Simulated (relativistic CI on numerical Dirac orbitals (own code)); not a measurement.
Magnetism of Bk³⁺, 5f8, in a crystal field

Calculated by Dirac-Coulomb-Breit CI, orbitals from a KLI potential per configuration, a model potential for QED, valence Slater integrals scaled by 0.7, one configuration in a parametric crystal field (own radial code).

Field parameters in Wybourne normalisation; cubic f-shell fields have B⁴₄ = √(5/14) B⁴₀ and B⁶₄ = −√(7/2) B⁶₀. The field is a parameter set, without covalency.

S is read from ⟨S²⟩ = S(S + 1).

Powder χT (cm³ K mol⁻¹) by Van Vleck's formula, with temperature-independent terms:

```
                                                                Field   2 K   5 K  10 K  20 K  50 K  100 K  200 K  300 K
D4h, B20 = 6020, B40 = -2590, B44 = -3300, B60 = 790, B64 = -730 cm⁻¹  9.09  9.14  9.16  9.19  9.26    9.4   9.65   9.88
                                     Oh, B40 = -2780, B60 = -360 cm⁻¹  1.19  2.97  5.49  7.83  9.24   9.83   10.3   10.5
```

Q: For D4h, B20 = 6020, B40 = -2590, B44 = -3300, B60 = 790, B64 = -730 cm⁻¹: what effective moment follows at 300 K?

A: μ_eff = √(8χT) = 8.89 μB. The LS value g√(J(J + 1)) of the free ion's 7F_6 level is 9.72 μB. The level holds only 66 % of that term, so intermediate coupling accounts for much of any difference.
